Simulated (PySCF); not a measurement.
Correlation energy of Db⁹⁰⁺ (dubnium, charge +90)

[Ne] 3s2 3p3, high-spin 4S determinant. All numbers are calculated (PySCF 2.14, the spin-free X2C one-electron Hamiltonian (Gaussian nucleus), in an even-tempered Gaussian basis (16 s from 37 bohr⁻², ratio 2.5; 13 p from 48 bohr⁻², ratio 2.5; 4 d from 180 bohr⁻², ratio 2.7; 4 f from 270 bohr⁻², ratio 2.7)). Frozen: 1s2; 13 electrons correlated; the 18 highest virtual orbitals of each spin left out.

| level | correlation energy (mhartree) |
| --- | --- |
| CCSD | -632.21 |
| (T) | -0.18 |
| CCSD(T) | -632.39 |

Diagnostics: T1 = 4.9e-05, D1 = 0.0001, largest double amplitude 0.008.

Spin-orbit coupling is strong in this species (close to jj coupling), so the high-spin LS determinant is a model state, not a physical level.

Cost of the coupled-cluster step: roughly 25 core-seconds, for 13 correlated electrons.

Iterations:

```
CC2 = 0
CCSD nocc = (np.int64(8), np.int64(5)), nmo = (84, 84)
frozen orbitals [[0, 85, 86, 87, 88, 89, 90, 91, 92, 93, 94, 95, 96, 97, 98, 99, 100, 101, 102], [0, 85, 86, 87, 88, 89, 90, 91, 92, 93, 94, 95, 96, 97, 98, 99, 100, 101, 102]]
max_cycle = 100
direct = 0
conv_tol = 1e-08
conv_tol_normt = 1e-06
diis_space = 8
diis_start_cycle = 0
Init t2, MP2 energy = -0.627545438373554
Init E_corr(UCCSD) = -0.627545438373554
cycle = 1  E_corr(UCCSD) = -0.631822954504445  dE = -0.00427751613  norm(t1,t2) = 0.00139103
cycle = 2  E_corr(UCCSD) = -0.632181701268333  dE = -0.000358746764  norm(t1,t2) = 0.000106904
cycle = 3  E_corr(UCCSD) = -0.63220864448413  dE = -2.69432158e-05  norm(t1,t2) = 8.5186e-06
cycle = 4  E_corr(UCCSD) = -0.632208604254637  dE = 4.02294934e-08  norm(t1,t2) = 1.1658e-07
cycle = 5  E_corr(UCCSD) = -0.632208603776491  dE = 4.78145745e-10  norm(t1,t2) = 8.71089e-10
UCCSD converged
E(UCCSD) = -27720.16484435656  E_corr = -0.6322086037764908
UCCSD(T) correction = -0.000179611342600964
```

At this charge the one-electron X2C treatment keeps the bare 1/r₁₂, with no two-electron picture change or Breit term. The effect here is smaller than on the frozen 1s shell; and a scalar Hamiltonian misses the large spin-orbit splitting of the p shells, which matters for ns² → np² pairs.

Spin-orbit coupling is strong in this species, so the high-spin LS determinant is a model state.
